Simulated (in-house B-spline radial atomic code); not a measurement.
**Binding energies in Md II (Md+)**

NIST's tabulated ground configuration is [Rn] 5f13 7s1; each binding energy is the energy of the ion with one electron taken from that subshell, relaxed, less that of the parent. Computed with a B-spline radial code for spherical atoms: Dirac-Kohn-Sham B3LYP, spherical fractional occupations, Fermi nucleus of rms radius 5.89206 fm. Energies include first-order Breit, QED and recoil terms.

Caution: exact exchange at fractional occupations of open shells leaves self-interaction of up to several eV.

```json
{"subshell": "1s", "X-ray name": "K", "binding energy (eV)": "145851", "-ε (eV)": "145952.5", "relaxation (eV)": "-814.4"}
{"subshell": "2s", "X-ray name": "L1", "binding energy (eV)": "28327.2", "-ε (eV)": "28324.4", "relaxation (eV)": "-150.9"}
{"subshell": "2p1/2", "X-ray name": "L2", "binding energy (eV)": "27494.1", "-ε (eV)": "27437.5", "relaxation (eV)": "-204.1"}
{"subshell": "2p3/2", "X-ray name": "L3", "binding energy (eV)": "21357", "-ε (eV)": "21277.5", "relaxation (eV)": "-156.2"}
{"subshell": "3s", "X-ray name": "M1", "binding energy (eV)": "7386.8", "-ε (eV)": "7377.7", "relaxation (eV)": "-41.7"}
{"subshell": "3p1/2", "X-ray name": "M2", "binding energy (eV)": "6976.8", "-ε (eV)": "6962.8", "relaxation (eV)": "-46.2"}
{"subshell": "3p3/2", "X-ray name": "M3", "binding energy (eV)": "5531.5", "-ε (eV)": "5506.7", "relaxation (eV)": "-41.0"}
{"subshell": "3d3/2", "X-ray name": "M4", "binding energy (eV)": "4895.1", "-ε (eV)": "4855.9", "relaxation (eV)": "-50.8"}
{"subshell": "3d5/2", "X-ray name": "M5", "binding energy (eV)": "4620.1", "-ε (eV)": "4578.7", "relaxation (eV)": "-49.4"}
{"subshell": "4s", "X-ray name": "N1", "binding energy (eV)": "1998.3", "-ε (eV)": "1990.1", "relaxation (eV)": "-16.7"}
{"subshell": "4p1/2", "X-ray name": "N2", "binding energy (eV)": "1804.5", "-ε (eV)": "1795.6", "relaxation (eV)": "-16.9"}
{"subshell": "4p3/2", "X-ray name": "N3", "binding energy (eV)": "1410.4", "-ε (eV)": "1397.6", "relaxation (eV)": "-16.3"}
{"subshell": "4d3/2", "X-ray name": "N4", "binding energy (eV)": "1105.5", "-ε (eV)": "1090.9", "relaxation (eV)": "-16.7"}
{"subshell": "4d5/2", "X-ray name": "N5", "binding energy (eV)": "1036.1", "-ε (eV)": "1020.6", "relaxation (eV)": "-16.7"}
{"subshell": "4f5/2", "X-ray name": "N6", "binding energy (eV)": "634.3", "-ε (eV)": "616.3", "relaxation (eV)": "-18.0"}
{"subshell": "4f7/2", "X-ray name": "N7", "binding energy (eV)": "615.2", "-ε (eV)": "596.7", "relaxation (eV)": "-18.1"}
{"subshell": "5s", "X-ray name": "O1", "binding energy (eV)": "472.5", "-ε (eV)": "466.7", "relaxation (eV)": "-8.0"}
{"subshell": "5p1/2", "X-ray name": "O2", "binding energy (eV)": "391.2", "-ε (eV)": "385.3", "relaxation (eV)": "-7.8"}
{"subshell": "5p3/2", "X-ray name": "O3", "binding energy (eV)": "288.7", "-ε (eV)": "281.4", "relaxation (eV)": "-8.1"}
{"subshell": "5d3/2", "X-ray name": "O4", "binding energy (eV)": "169.2", "-ε (eV)": "161.8", "relaxation (eV)": "-7.7"}
{"subshell": "5d5/2", "X-ray name": "O5", "binding energy (eV)": "154.1", "-ε (eV)": "146.4", "relaxation (eV)": "-7.8"}
{"subshell": "6s", "X-ray name": "P1", "binding energy (eV)": "76.46", "-ε (eV)": "71.06", "relaxation (eV)": "-5.80"}
{"subshell": "6p1/2", "X-ray name": "P2", "binding energy (eV)": "51.54", "-ε (eV)": "46.31", "relaxation (eV)": "-5.52"}
{"subshell": "6p3/2", "X-ray name": "P3", "binding energy (eV)": "35.65", "-ε (eV)": "30.36", "relaxation (eV)": "-5.37"}
{"subshell": "5f", "X-ray name": "-", "binding energy (eV)": "20.7", "-ε (eV)": "13.65", "relaxation (eV)": "-6.91"}
{"subshell": "7s", "X-ray name": "-", "binding energy (eV)": "12.54", "-ε (eV)": "9.77", "relaxation (eV)": "-2.81"}
```

Relaxation = -ε minus the binding energy without Breit, QED and recoil terms. With a density functional, K lines can miss by some tenths of a per cent, more in light atoms.

Emission lines follow as differences of binding energies, with λ = 12398.42 eV·Å / E:

```json
{"line": "K-L3", "holes": "1s → 2p3/2", "energy (eV)": "124493.6", "wavelength (Å)": "0.099591"}
{"line": "K-L2", "holes": "1s → 2p1/2", "energy (eV)": "118356.5", "wavelength (Å)": "0.10475"}
{"line": "K-M3", "holes": "1s → 3p3/2", "energy (eV)": "140319.1", "wavelength (Å)": "0.088359"}
{"line": "L3-M5", "holes": "2p3/2 → 3d5/2", "energy (eV)": "16736.9", "wavelength (Å)": "0.74078"}
{"line": "L2-M4", "holes": "2p1/2 → 3d3/2", "energy (eV)": "22599.0", "wavelength (Å)": "0.54863"}
{"line": "L1-M3", "holes": "2s → 3p3/2", "energy (eV)": "22795.7", "wavelength (Å)": "0.54389"}
{"line": "L3-M1", "holes": "2p3/2 → 3s", "energy (eV)": "13970.2", "wavelength (Å)": "0.88749"}
{"line": "L2-N4", "holes": "2p1/2 → 4d3/2", "energy (eV)": "26388.6", "wavelength (Å)": "0.46984"}
{"line": "M5-N7", "holes": "3d5/2 → 4f7/2", "energy (eV)": "4004.9", "wavelength (Å)": "3.0958"}
{"line": "M4-N6", "holes": "3d3/2 → 4f5/2", "energy (eV)": "4260.8", "wavelength (Å)": "2.9099"}
```

**Question.** What screening constant σ does Moseley's law, E = (3/4)·13.6057 eV·(Z - σ)², need for K-L3?

**Answer.** σ = -9.45.

Moseley's non-relativistic formula needs a falling, then negative, screening constant for heavy elements, because relativity binds the 1s electron more strongly than the formula allows.

**Question.** What does it cost to remove both a 3s and a 4d3/2 electron?

**Answer.** 8541.3 eV, which is 48.99 eV more than the two single binding energies together.

**Question.** What does it cost to remove both a 2p3/2 and a 6s electron?

**Answer.** 21449 eV, which is 15.4 eV more than the two single binding energies together.

**Question.** What does it cost to remove two 5d3/2 electrons?

**Answer.** 355.28 eV, which is 16.87 eV more than the two single binding energies together.

Timing: 39 timed runs behind this took 1.6 to 2.2 s of wall time each (median 1.6 s), on one thread (processor not recorded).
